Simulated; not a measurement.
C$_{2}$H$_{5}$GeN (`[GeH3][N]1C=C1`), relaxed with RKS PBE-D4/def2-SVP from a rough embedded geometry. The force threshold is 0.03 eV/Å; the program also tests the step.

Charge 0, multiplicity 1.

Start:

```xyz
9

Ge   -1.125   -0.906    0.302
N     0.274    0.168   -0.102
C     0.769    1.289   -0.724
C     1.563    0.622    0.024
H    -2.163   -0.994   -0.854
H    -1.856   -0.447    1.625
H    -0.612   -2.368    0.578
H     0.560    2.217   -1.354
H     2.590    0.419    0.505
```

| step | energy (eV) | largest force (eV/Å) | largest move (Å) |
| --- | --- | --- | --- |
| 1 | -60135.4469 | 5.821 | 0.000 |
| 2 | -60135.9362 | 2.047 | 0.112 |
| 3 | -60136.0801 | 0.775 | 0.075 |
| 4 | -60136.2843 | 1.927 | 0.200 |
| 5 | -60136.4726 | 1.599 | 0.195 |
| 6 | -60136.6106 | 0.477 | 0.200 |
| 7 | -60136.6770 | 0.281 | 0.200 |
| 8 | -60136.7013 | 0.216 | 0.200 |
| 9 | -60136.7026 | 0.100 | 0.026 |
| 10 | -60136.7036 | 0.033 | 0.020 |
| 11 | -60136.7039 | 0.003 | 0.010 |

End:

```xyz
9

Ge   -1.025   -0.914    0.228
N     0.479   -0.199   -0.714
C     0.692    1.304   -0.629
C     1.486    0.594    0.102
H    -2.205   -0.969   -0.779
H    -1.425   -0.066    1.483
H    -0.647   -2.358    0.656
H     0.309    2.209   -1.106
H     2.336    0.398    0.761
```

Run time 17 s (2 threads of an Arm Neoverse V2 on a shared host); peak host memory 0.19 GiB.
